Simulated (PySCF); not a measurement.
Th⁸⁵⁺: ionisation energy

Th⁸⁵⁺ [He] 2s2 2p1 (2P) → Th⁸⁶⁺ [He] 2s2 (1S), as a difference of total energies. All numbers are calculated (PySCF 2.14, the non-relativistic Hamiltonian (point nucleus), in an even-tempered Gaussian basis (17 s from 71 bohr⁻², ratio 2.2; 10 p from 93 bohr⁻², ratio 2.2; 5 d from 340 bohr⁻², ratio 2.4; 5 f from 510 bohr⁻², ratio 2.4; 4 g from 760 bohr⁻², ratio 2.4)). Correlated levels: nothing frozen; virtual orbitals above 40 to 60 times the deepest correlated orbital energy dropped. The calculations carry no spin-orbit coupling.

| method | ionisation energy (eV) |
| --- | --- |
| UHF | 25706.5 |
| LDA | 25693.4 |
| PBE | 25707.9 |
| PBE0 | 25707.8 |
| r2SCAN | 25711.4 |
| B97-3 | 25706.6 |
| TPSSh | 25711.0 |
| MP2 (all electrons) | 25701.9 |
| SCS-MP2 (all electrons) | 25700.8 |

Q: How much does correlation contribute at MP2 (all electrons)?

A: 25701.9 − (25706.5) = -4.6 eV, measured against UHF.

A first-order spin-orbit estimate (lowest level to lowest level, LS coupling) adds 1378.7 eV.

The gap to the reference is mostly relativistic.

First order in ζ underestimates the shift of j = l − 1/2 levels at high Z.

For comparison: 29970 ± 220 eV (theoretical estimate listed by NIST; NIST Atomic Spectra Database, ionization energies).
